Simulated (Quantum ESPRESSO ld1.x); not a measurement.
Np22+, 71 electrons, occupied as [Xe] 4f14 5d3 (the NIST ground configuration). Calculated with ld1.x of Quantum ESPRESSO 7.5: scalar-relativistic Kohn-Sham, relativistic LDA (MacDonald-Vosko exchange, VWN5 correlation), spin-unpolarised, spherical densities, point nucleus.

Unscreened Slater integrals over Kohn-Sham orbitals (eV).

integral    value
F0(5d,5d)  32.125
F2(5d,5d)  17.130
F4(5d,5d)  11.845
F0(5d,5p)  33.565
F2(5d,5p)  17.806
G1(5d,5p)  22.386
G3(5d,5p)  14.274
F0(5d,5s)  34.825
G2(5d,5s)  16.217
F0(5d,4f)  40.095
F2(5d,4f)  11.925
F4(5d,4f)  6.0213
G1(5d,4f)  3.4681
G3(5d,4f)  3.7035
G5(5d,4f)  3.1224
F0(5d,4d)  39.978
F2(5d,4d)  12.150
F4(5d,4d)  6.0794
G0(5d,4d)  2.9574
G2(5d,4d)  3.6874
G4(5d,4d)  3.1561
F0(5p,5p)  35.309
F2(5p,5p)  19.086
F0(5p,5s)  36.871
G1(5p,5s)  24.559
F0(5p,4f)  43.196
F2(5p,4f)  14.020
G2(5p,4f)  4.3335
G4(5p,4f)  4.0308
F0(5p,4d)  43.064
F2(5p,4d)  14.316
G1(5p,4d)  4.0063
G3(5p,4d)  4.0800
F0(5s,5s)  38.781
F0(5s,4f)  46.579
G3(5s,4f)  5.4465
F0(5s,4d)  46.423
G2(5s,4d)  5.4542
F0(4f,4f)  72.186
F2(4f,4f)  37.419
F4(4f,4f)  24.208
F6(4f,4f)  17.642
F0(4f,4d)  70.487
F2(4f,4d)  35.095
F4(4f,4d)  22.757
G1(4f,4d)  38.179
G3(4f,4d)  25.498
G5(4f,4d)  18.480
F0(4d,4d)  69.875
F2(4d,4d)  35.619
F4(4d,4d)  24.063

Derived for the open shells (J is the average intra-shell exchange parameter used in DFT+U). 5d: Racah B = F2/49 - 5 F4/441 = 0.2153 eV, C = 35 F4/441 = 0.9401 eV, C/B = 4.37, F4/F2 = 0.691, J = (F2 + F4)/14 = 2.070 eV.

Cost: the run behind this needed 1.8 s (wall time) on one thread (processor not recorded).
